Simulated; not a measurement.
The numbers below are computed, except where a source is named.
All-electron atom: Rn29+ in [Kr] 4d10 4f11. Level of theory: Dirac Kohn-Sham, exchange-only PBE, spin-unpolarised, spherical densities, finite nucleus; open shells fill j = l - 1/2 first; Fermi nuclear charge, rms radius 5.6915 fm (a radial shooting solver on a logarithmic mesh with Libxc functionals).

Spin-orbit splittings of the eigenvalues, e(l+1/2) - e(l-1/2), with zeta = 2 splitting/(2l+1) and mean radii in bohr:

| shell | occ. | splitting (eV) | zeta (eV) | <r> j=l-1/2 | <r> j=l+1/2 |
|---|---|---|---|---|---|
| 2p | 6 | 2753 | 1835 | 0.05101 | 0.06043 |
| 3p | 6 | 625.0 | 416.7 | 0.1529 | 0.1699 |
| 3d | 10 | 131.1 | 52.46 | 0.1471 | 0.1521 |
| 4p | 6 | 165.4 | 110.3 | 0.3488 | 0.3806 |
| 4d | 10 | 31.96 | 12.79 | 0.3766 | 0.3860 |
| 4f | 11 | 8.379 | 2.394 | 0.3701 | 0.3744 |
| 5p | 0 | 53.64 | 35.76 | 0.6830 | 0.7281 |

Cost: the calculation behind this took 0.11 s of wall time on one thread (processor not recorded).
